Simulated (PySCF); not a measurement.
Two-component Hartree-Fock for Fm⁸³⁺ (fermium, charge +83)

Start: [Ne] 3s2 3p5; 3p1/2 filled at m_j = +1/2; 3p3/2 filled at m_j = -3/2, -1/2, +1/2, +3/2. Calculated with PySCF 2.14 in an even-tempered Gaussian basis (17 s from 36 bohr⁻², ratio 2.4; 15 p from 46 bohr⁻², ratio 2.4; 4 d from 160 bohr⁻², ratio 2.6; 4 f from 240 bohr⁻², ratio 2.6): generalised Hartree-Fock with the X2C-1e Hamiltonian and a Gaussian nucleus; one run each with spin-orbit coupling (SO) screened by Boettger's factors, then bare. This is a chosen level, not necessarily the ground level.

```csv
spinor shell,electrons,"ε, screened SO (eV)","ε, bare SO (eV)",weight of nominal j (bare SO),"rms radius, bare SO (bohr)"
1s1/2,2,-150747.4,-150742.3,1.000,0.0133
2s1/2,2,-35442.7,-35441.5,1.000,0.0538
2p1/2,2,-34572.3,-34702.7,1.000,0.0444
2p3/2,4,-28647.5,-28620.4,1.000,0.0549
3s1/2,2,-13985.6,-13985.3,1.000,0.132
3p1/2,1,-13661.6,-13695.6,1.000,0.123
3p3/2,4,-12050.2,-12042.7,1.000,0.141
```

```
   quantity   screened SO       bare SO
E (hartree)  -25585.80806  -25591.77881
        M_J           1/2           1/2
       ⟨J²⟩         0.750         0.750
       ⟨L²⟩         2.168         2.177
       ⟨S²⟩         0.918         0.926
```

Each row is a mean over spinors that exchange with the open shell spreads, by up to 37.508 eV (2p1/2).

Breit and QED terms are absent; they matter most for the inner s and p1/2 levels.

Densities and radii are taken from the X2C orbitals without a picture-change correction, which distorts them close to the nucleus.
